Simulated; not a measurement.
`B[SiH2]N=C` + `O/C=C/[SiH2]Cl` → `C=N[SiH2]Cl` + `B[SiH2]/C=C/O`  (redistribution)

Isolated molecules relaxed with PBE0-D4/def2-TZVP; ΔE leaves out vibrations. CCSD(T)/CBS is the MP2 limit (def2-TZVPP, def2-QZVPP) plus CCSD(T) − MP2 in def2-TZVPP, frozen cores. Double bonds are as drawn, so ΔE can hold a change between cis and trans. One conformer a species, not always the lowest.

```
        level  ΔE (kcal/mol)
HF/def2-TZVPP           15.9
 HF/CBS(def2)           16.1
```

Task: What does CCSD(T)/CBS give? (Best estimate.)

Result: The calculation gave: -0.9 kcal/mol. The listed levels differ from it by 16.8, 17.0 kcal/mol.

Largest T1 diagnostic among the species: 0.013.

From PBE to PBE0 (25 % exact exchange), in def2-TZVPP and without D4, ΔE moves by +2.0 kcal/mol. In def2-TZVPP, CCSD(T) changes the Hartree–Fock value by −16.9 kcal/mol (the triples alone add −3.0 kcal/mol) and MP2 changes it by −20.7 kcal/mol.

CCSD(T)/CBS has its own doubt, a few kJ/mol and more with outer-core shells, so smaller differences from it don't rank the levels.

Wall times of runs on species here (8 to 12 atoms): PBE0-D4/def2-TZVPP single point (4 runs), 2.3 to 3.5 s each on 2 to 4 threads; PBE0-D4/def2-TZVP vibrational analysis (2 runs), 1.8 to 2 min each on 2 threads. They ran on various AMD EPYC and Arm Neoverse processors. The hosts were shared with other jobs. The program was a development build.
